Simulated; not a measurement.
Minus the highest occupied eigenvalue as an estimate of the ionisation energy, Po to Po19+. The LB94 potential has the -1/r tail that LDA and GGA lack but no energy functional. Method: scalar-relativistic Kohn-Sham, LB94 model potential, spin-polarised, spherical densities, finite nucleus; open shells are filled with parallel spins first (spin-orbit coupling, left out, can overturn this in heavy ions); Fermi nuclear charge, rms radius 5.5628 fm; computed with a radial shooting solver on a logarithmic mesh with Libxc functionals.

species           configuration     HOMO  -e(HOMO) (eV)  <r> (bohr)  IE, NIST (eV)       kind
Po                     [Hg] 6p4  6p down          9.904        2.69          8.418       exp.
Po+                    [Hg] 6p3    6p up         18.221        2.57             19  semi-emp.
Po2+                   [Hg] 6p2    6p up         27.070        2.43             27  semi-emp.
Po3+                   [Hg] 6p1    6p up         36.695        2.31             36     theory
Po4+                       [Hg]       6s         62.478        1.85             57     theory
Po5+         [Xe] 4f14 5d10 6s1    6s up         75.156        1.81             69     theory
Po6+             [Xe] 4f14 5d10       5d         111.38        1.14            108     theory
Po7+              [Xe] 4f14 5d9  5d down         130.28        1.11            125     theory
Po8+              [Xe] 4f14 5d8  5d down         149.87        1.09            146     theory
Po9+              [Xe] 4f14 5d7  5d down         170.13        1.07            166     theory
Po10+             [Xe] 4f14 5d6  5d down         191.08        1.05            186     theory
Po11+             [Xe] 4f14 5d5    5d up         214.17        1.03            209     theory
Po12+             [Xe] 4f14 5d4    5d up         236.08        1.02            235     theory
Po13+             [Xe] 4f14 5d3    5d up         258.54       1.000            257     theory
Po14+             [Xe] 4f14 5d2    5d up         281.54       0.984            281     theory
Po15+             [Xe] 4f14 5d1    5d up         305.12       0.968            304     theory
Po16+                 [Xe] 4f14       5p         416.32       0.845            416     theory
Po17+    [Kr] 4d10 4f14 5s2 5p5  5p down         443.52       0.835            444     theory
Po18+    [Kr] 4d10 4f14 5s2 5p4  5p down         471.29       0.825            473     theory
Po19+    [Kr] 4d10 4f14 5s2 5p3    5p up         500.48       0.820            502     theory

Reference values: NIST Atomic Spectra Database (exp. = measured, semi-emp. = semi-empirical, theory = theoretical value adopted there). Open shells are spherical and high-spin; term and fine-structure splittings are not resolved. Spin-orbit splitting is averaged out at the scalar-relativistic level.

Time and hardware: 20 timed runs behind this needed 0.21 to 3 s of wall time each (median 0.23 s), on one thread (processor not recorded).
